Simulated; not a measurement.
Reaction (redistribution): `B[SiH](Cl)Br` + `C[C](=N)[GeH3]` → `Cl[SiH2]Br` + `[BH2][GeH2][C](C)=N`

Program: an electronic-structure code. Geometries: PBE0-D4/def2-TZVP. ΔE: electronic, gas phase. CCSD(T)/CBS adds triple-zeta CCSD(T) − MP2 to the extrapolated MP2 energy (def2 sets, frozen cores). DFT in def2-TZVPP. B3LYP here is the variant with VWN-RPA as its local correlation; programs differ in this. For Br, Ge outer-core shells are correlated without core-valence functions, which leaves a few kJ/mol of doubt a bond. Scalar relativity is left out up to krypton. Each species was taken in one conformer, which may not be the lowest. Close contacts that the SMILES don't draw, and that count in the energies: Br···B 2.50 Å in `B[SiH](Cl)Br`.

| level | ΔE (kJ/mol) | difference from CCSD(T)/CBS |
| --- | --- | --- |
| PBE-D4 | 7.2 | 19.7 |
| r2SCAN-D4 | -1.5 | 11.0 |
| PBE0-D4 | 0.9 | 13.4 |
| B3LYP-D4 | -7.5 | 5.0 |
| ωB97X-V | -10.0 | 2.5 |
| ωB97M-V | -5.8 | 6.7 |
| B2PLYP | -10.7 | 1.8 |
| PBE | 5.8 | 18.3 |
| r2SCAN | -1.5 | 11.0 |
| PBE0 | -0.2 | 12.3 |
| B3LYP | -10.1 | 2.4 |
| HF/def2-TZVPP | -38.6 | -26.1 |
| MP2/def2-TZVPP | -9.7 | 2.8 |
| SCS-MP2/def2-TZVPP | -15.5 | -3.0 |
| CCSD/def2-TZVPP | -16.0 | -3.5 |
| CCSD(T)/def2-TZVPP | -10.6 | 1.9 |
| HF/def2-QZVPP | -38.7 | -26.2 |
| MP2/def2-QZVPP | -10.9 | 1.6 |
| SCS-MP2/def2-QZVPP | -16.5 | -4.0 |
| HF/CBS(def2) | -38.8 | -26.3 |
| MP2/CBS(def2) | -11.6 | 0.9 |
| CCSD/CBS(def2) | -17.9 | -5.4 |
| CCSD(T)/CBS | -12.5 | 0 |

Largest T1 diagnostic among the species: 0.014.

In def2-TZVPP, CCSD(T) changes the Hartree–Fock value by +28.0 kJ/mol (the triples alone add +5.4 kJ/mol) and MP2 changes it by +28.8 kJ/mol. From PBE to PBE0 (25 % exact exchange), in def2-TZVPP and without D4, ΔE moves by −6.0 kJ/mol.

CCSD(T)/CBS has its own doubt, a few kJ/mol and more with outer-core shells, so smaller differences from it don't rank the levels.

Wall-clock times of runs on species here (5 to 13 atoms): PBE-D4/def2-TZVPP single point (4 runs), 2 to 9.5 s each on 2 to 4 threads, plus one NVIDIA H100 GPU for one of the runs; PBE0-D4/def2-TZVP vibrational analysis (2 runs), 38 s to 2.4 min each on 2 threads. They ran on various AMD EPYC and Arm Neoverse processors (where recorded). Some hosts and some GPUs were shared, so the times are rough. The program was a development build.
